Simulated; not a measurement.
The structure below was handed to an optimiser as a first guess. [BFH]+ (intended: bonds B1–F2, B1–H3), positions of B1 and F2 exchanged.

```xyz
3

B      1.1891     0.0263     0.0132
F     -0.0080     0.0000    -0.0001
H     -1.1811    -0.0263    -0.0132
```
Charge +1, spin multiplicity 1.

Question: What does the optimisation end at, by Hartree-Fock/def2-TZVP, restricted as run?

Answer: After 10 energy evaluations the energy has fallen by 182.6 kJ/mol and it rearranges. Against the start: Newly counted as bonds: F2–H3 (1.17 → 0.92 Å). No longer counted as a bond: B1–F2, which leaves a complex of two pieces, FH and B. The end point (C∞v): saddle of order 2, 100i, 98i cm⁻¹. The lowest imaginary mode moves mainly H3. The symmetry of the start probably held the run here.
A push along the imaginary mode changes the energy by only -0.08 kJ/mol: the bonds are those of the previous point. The end point (Cs): minimum.

Final geometry:
```xyz
3

B      1.6506     0.0366    -0.0030
F     -0.3883    -0.0073     0.0465
H     -1.2608    -0.0051    -0.2350
```

Another start of this set ends 357.3 kJ/mol lower at this level (the intended structure, bonds B1–F2, B1–H3; C∞v). Which piece of the B···FH complex holds the charge is not read from the run. Bonds are judged by distance (1.2 times the sum of covalent radii, 1.32 for bridging hydrogen, 1.5 where pieces are held stiffly; atoms across a flat four-ring of two O, N, S or halogen bridges, and doubly bridged s-block atoms, are not joined).
